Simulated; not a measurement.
`C=[C](F)[InH2]` + `CCO` → `CC[O][InH2]` + `C=CF` at 400 K and 1 bar (ligand exchange at the In–C bond).

Computed with an electronic-structure code on PBE0-D4/def2-TZVP structures; ΔE is electronic, products minus reactants. CCSD(T)/CBS adds triple-zeta CCSD(T) − MP2 to the extrapolated MP2 energy (def2 sets, frozen cores). def2 core potentials past Kr. For In outer-core shells are correlated without core-valence functions, which leaves a few kJ/mol of doubt a bond. Each species was taken in one conformer, which may not be the lowest.

```tsv
species	CCSD(T)/CBS energy (Eh)	H − E (kJ/mol)	S (J/(mol·K))
`C=[C](F)[InH2]`	-368.04636	147.6	361.6
`CCO`	-154.88256	231.6	290.7
`CC[O][InH2]`	-345.28422	245.7	384.5
`C=CF`	-177.66469	132.8	268.3
```

H − E and S are ideal-gas, rigid-rotor, harmonic terms from PBE0-D4/def2-TZVP, for one conformer and one mirror image of each species. 1 Eh = 2625.50 kJ/mol, R = 8.31446 J/(mol·K).

Problem. By hand: ΔE, ΔH, ΔS and ΔG.

Solution. ΔE = (-345.28422) + (-177.66469) − (-368.04636) − (-154.88256) = -0.01999 Eh = -52.5 kJ/mol. Δ(H − E) = 245.7 + 132.8 − 147.6 − 231.6 = -0.7, so ΔH = -53.2 kJ/mol. ΔS = 384.5 + 268.3 − 361.6 − 290.7 = 0.5 J/(mol·K). ΔG = -53.2 − 400 × (0.5)/1000 = -53.4 kJ/mol.

Problem. By hand: the equilibrium constant, and the temperature at which ΔG would vanish if ΔH and ΔS stayed fixed.

Solution. log₁₀ K = −ΔG/(RT ln 10) = 7.0. ΔH and −TΔS have one sign here, so there is no such temperature. One of them is within its doubt of zero, so this could turn.

The number of gas molecules stays the same, so ΔS is small and ΔH decides. A doubt of 5 kJ/mol in ΔE shifts log₁₀ K by 0.7 here. Other conformers and mirror images would add mixing entropy, several J/(mol·K) or more a flexible species. Modes under 60 cm⁻¹, often nearly free rotors, make the harmonic entropy too high. These are equilibria of isolated gas molecules and say nothing of rates. Largest T1 diagnostic: 0.016 (customary marks: 0.02 for closed shells, 0.045 for open ones).

Wall-clock times of runs on species here (6 to 11 atoms): PBE0-D4/def2-TZVP relaxation (4 runs), 8 to 42 s each; PBE0-D4/def2-TZVP vibrational analysis (4 runs), 30 s to 5.3 min each. They ran on 2 threads of Arm Neoverse V1 (where recorded). Some hosts were shared with other jobs. The program was a development build.
